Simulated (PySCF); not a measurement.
# How the method moves the HOMO and LUMO of `FC[SiH2]O[SiH2][SiH3]`

Species: CH9FOSi3.
Z-matrix (Å and degrees, PBE0-D3(BJ)/def2-SVP geometry), rows numbered from 1:
```
F 
C   1  1.3880
Si  2  1.8943  1  107.90
O   3  1.6558  2  107.68  1   -54.88
Si  4  1.6722  3  138.37  2    52.72
Si  5  2.3492  4  110.86  3    41.07
H   2  1.1046  1  109.09  3   122.75
H   2  1.1047  1  108.62  3  -120.42
H   3  1.4901  2  110.03  1  -174.17
H   3  1.4939  2  109.13  1    64.56
H   5  1.4950  4  109.90  3   -81.45
H   5  1.4933  4  107.33  3   161.16
H   6  1.4933  5  110.73  4   -60.34
H   6  1.4969  5  109.34  4   179.16
H   6  1.4966  5  109.99  4    60.06
```

Basis pcSseg-1 throughout (PySCF), one geometry. Isolated species at its PBE0-D3(BJ)/def2-SVP geometry (one conformer only).

Question: How do the orbital energies, the gap and the dipole change with the method?

Answer: 
```json
{"method": "BLYP", "kind": "GGA", "HOMO (eV)": "-6.57", "LUMO (eV)": "-1.02", "gap (eV)": "5.55", "μ (D)": "1.58", "SCF cycles": "15"}
{"method": "OPBE", "kind": "GGA", "HOMO (eV)": "-6.70", "LUMO (eV)": "-1.03", "gap (eV)": "5.67", "μ (D)": "1.54", "SCF cycles": "16"}
{"method": "PBE", "kind": "GGA", "HOMO (eV)": "-6.70", "LUMO (eV)": "-1.23", "gap (eV)": "5.47", "μ (D)": "1.57", "SCF cycles": "15"}
{"method": "B97-D", "kind": "GGA", "HOMO (eV)": "-6.71", "LUMO (eV)": "-1.04", "gap (eV)": "5.67", "μ (D)": "1.60", "SCF cycles": "15"}
{"method": "KT2", "kind": "GGA", "HOMO (eV)": "-6.77", "LUMO (eV)": "-1.41", "gap (eV)": "5.36", "μ (D)": "1.55", "SCF cycles": "16"}
{"method": "LDA", "kind": "LDA", "HOMO (eV)": "-6.78", "LUMO (eV)": "-1.48", "gap (eV)": "5.30", "μ (D)": "1.61", "SCF cycles": "15"}
{"method": "KT3", "kind": "GGA", "HOMO (eV)": "-6.80", "LUMO (eV)": "-1.22", "gap (eV)": "5.58", "μ (D)": "1.52", "SCF cycles": "15"}
{"method": "BP86", "kind": "GGA", "HOMO (eV)": "-6.81", "LUMO (eV)": "-1.30", "gap (eV)": "5.52", "μ (D)": "1.60", "SCF cycles": "15"}
{"method": "B97-2", "kind": "global hybrid", "HOMO (eV)": "-7.68", "LUMO (eV)": "-0.34", "gap (eV)": "7.34", "μ (D)": "1.65", "SCF cycles": "13"}
{"method": "B3LYP", "kind": "global hybrid", "HOMO (eV)": "-7.70", "LUMO (eV)": "-0.51", "gap (eV)": "7.19", "μ (D)": "1.65", "SCF cycles": "13"}
{"method": "PBE0", "kind": "global hybrid", "HOMO (eV)": "-7.91", "LUMO (eV)": "-0.37", "gap (eV)": "7.54", "μ (D)": "1.65", "SCF cycles": "14"}
{"method": "mPW1PW91", "kind": "global hybrid", "HOMO (eV)": "-7.94", "LUMO (eV)": "-0.35", "gap (eV)": "7.59", "μ (D)": "1.65", "SCF cycles": "13"}
{"method": "BHandHLYP", "kind": "global hybrid", "HOMO (eV)": "-9.01", "LUMO (eV)": "0.62", "gap (eV)": "9.62", "μ (D)": "1.74", "SCF cycles": "12"}
{"method": "CAM-B3LYP", "kind": "range-separated hybrid", "HOMO (eV)": "-9.19", "LUMO (eV)": "0.74", "gap (eV)": "9.93", "μ (D)": "1.68", "SCF cycles": "13"}
{"method": "wB97X-D", "kind": "range-separated hybrid", "HOMO (eV)": "-9.72", "LUMO (eV)": "1.40", "gap (eV)": "11.12", "μ (D)": "1.69", "SCF cycles": "13"}
{"method": "LC-wPBE", "kind": "range-separated hybrid", "HOMO (eV)": "-10.50", "LUMO (eV)": "1.84", "gap (eV)": "12.34", "μ (D)": "1.68", "SCF cycles": "14"}
{"method": "HF", "kind": "Hartree–Fock", "HOMO (eV)": "-10.71", "LUMO (eV)": "2.98", "gap (eV)": "13.69", "μ (D)": "1.88", "SCF cycles": "10"}
```

The HOMO spans 4.14 eV, from BLYP down to HF, and the gap runs from 5.30 eV (LDA) to 13.69 eV (HF). Over the methods BLYP (0 %), OPBE (0 %), PBE (0 %), B97-D (0 %), KT2 (0 %), LDA (0 %), KT3 (0 %), BP86 (0 %), B97-2 (21 %), B3LYP (20 %), PBE0 (25 %), mPW1PW91 (25 %), BHandHLYP (50 %), HF (100 %), a straight line through the gap against the share of exact exchange rises by 0.82 eV for each 10 % (correlation coefficient 0.999). The dipole ranges from 1.52 D (KT3) to 1.88 D (HF). This basis has no diffuse functions.

Cost: 16 timed runs behind this (inputs of 15 atoms) took 9.6 to 30 s of wall time each (median 20 s), on one thread (processor not recorded). Of these: HF/pcSseg-1 NMR shielding, 9.6 s; PBE0/pcSseg-1 NMR shielding, 16 s; LDA/pcSseg-1 NMR shielding, 19 s; wB97X-D/pcSseg-1 NMR shielding, 21 s; BLYP/pcSseg-1 NMR shielding, 24 s; LC-wPBE/pcSseg-1 NMR shielding, 30 s. Each time covers all that its run computed.
